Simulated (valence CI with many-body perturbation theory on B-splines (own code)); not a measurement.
## Sensitivity of CI+MBPT for Bk³²⁺

Calculated by relativistic CI+MBPT: five valence electrons over a frozen Dirac-Fock core [Kr] 4d10 4f14, radial functions for each j: 6 s, 6 p, 5 d, 3 f, 1 g, with the one-electron correlation potential Σ1, the two-electron term Σ2, the three-electron term Σ3, Breit, model QED; selected CI, second order for the rest, scaled by the run's own slope (own B-spline code, finite nucleus).

No measured spectrum was set against this ion. As an estimate, large intervals hold to a few tenths of a per cent, small ones and those within an open d or f shell to about a per cent. The list stops below the first excitations out of the core.

The reference run has the lowest level (5s^2 5p1/2^2 5p3/2) J=3/2 and an ionisation energy of 1062.78 eV. Its largest variational space holds 9998 state functions.

Levels are named by their leading jj configuration (3d3/2^4 stands for four electrons in 3d with j = 3/2), which in mixed levels can hold well under half, so a name can repeat and another be missing.

Changed runs:
A. averaging of valence orbitals over low configurations on → off; selection threshold (hartree) 2e-08 → 2e-07
B. highest l in the core sums 6 → 7; factor on the speed of light 1 → 10; QED terms on → off
C. scale of Σ1 1 → 0.8
D. scale of Σ1 1 → 2 (bad on purpose)

Excitation energies of the reference run in cm⁻¹, and shifts in cm⁻¹:

```
                     Level  Reference       A      C       D
(5s^2 5p1/2 5p3/2^2) J=3/2     765109    +1.2  -1183   +5929
(5s^2 5p1/2 5p3/2^2) J=5/2     794295    +1.9  -1186   +5944
(5s^2 5p1/2 5p3/2^2) J=1/2     832019    +1.5  -1192   +5975
(5s^2 5p1/2^2 5d3/2) J=3/2     967739     +12   -492   +2456
(5s^2 5p1/2^2 5d5/2) J=5/2    1144470     +14   -751   +3759
(5s 5p1/2^2 5p3/2^2) J=5/2    1393490     +10  -1212   +6063
(5s 5p1/2^2 5p3/2^2) J=1/2    1472640    +8.3  -1239   +6201
(5s 5p1/2^2 5p3/2^2) J=3/2    1480350    +7.6  -1246   +6233
      (5s^2 5p3/2^3) J=3/2    1602920    +2.7  -2374  +11894
    Ionisation energy (eV)    1062.78  +0.001  -0.46   +2.29
```

Run B ends with another lowest level, (5s^2 5p1/2 5p3/2^2) J=3/2, and an ionisation energy of 1049.93 eV.

Cost: 4 timed runs behind this took 69 to 82 s of wall time each, on one thread of Arm Neoverse V2. The hosts were shared with other jobs, which can slow a run.
